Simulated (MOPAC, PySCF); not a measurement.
H8OSi3, SMILES `O[SiH2][SiH2][SiH3]` (H–O–Si–Si torsion 178°, O–Si–Si–Si torsion 51°), neutral singlet in the gas phase. 

Cartesian coordinates (Å):
SMILES: O[SiH2][SiH2][SiH3]
```xyz
12

O     -1.6179    -0.6766     1.4410
Si    -1.6927     0.3326     0.1315
Si     0.4982     1.0365    -0.2710
Si     1.9221    -0.8146    -0.3857
H     -2.4406    -1.0422     1.7692
H     -2.2232    -0.3800    -1.0683
H     -2.6098     1.4810     0.3922
H      0.5214     1.7758    -1.5659
H      0.9543     1.9639     0.8018
H      3.3033    -0.4017    -0.7571
H      1.9662    -1.5102     0.9275
H      1.4189    -1.7646    -1.4153
```
Charge 0, multiplicity 1.

All levels are single points at this geometry (PBE0-D3(BJ)/def2-TZVP); Pople sets use spherical d functions. Orbital energies aren't observables, and empty levels follow the basis.

```csv
level,HOMO (eV),LUMO (eV),gap (eV),dipole (D),"vertical IE, Delta-SCF (eV)"
M06-2X/def2-TZVP in PySCF,-8.78,0.24,9.02,1.35,9.73
B3LYP/3-21G in PySCF,-7.64,-0.06,7.58,1.65,–
B3LYP/LANL2DZ in PySCF,-7.87,-0.19,7.68,1.68,–
BP86/6-31G* in PySCF,-6.73,-1.01,5.72,1.48,–
M06-2X/6-31G* in PySCF,-8.72,0.61,9.33,1.52,–
PM6 in MOPAC,-8.36,-0.63,7.73,1.73,–
```
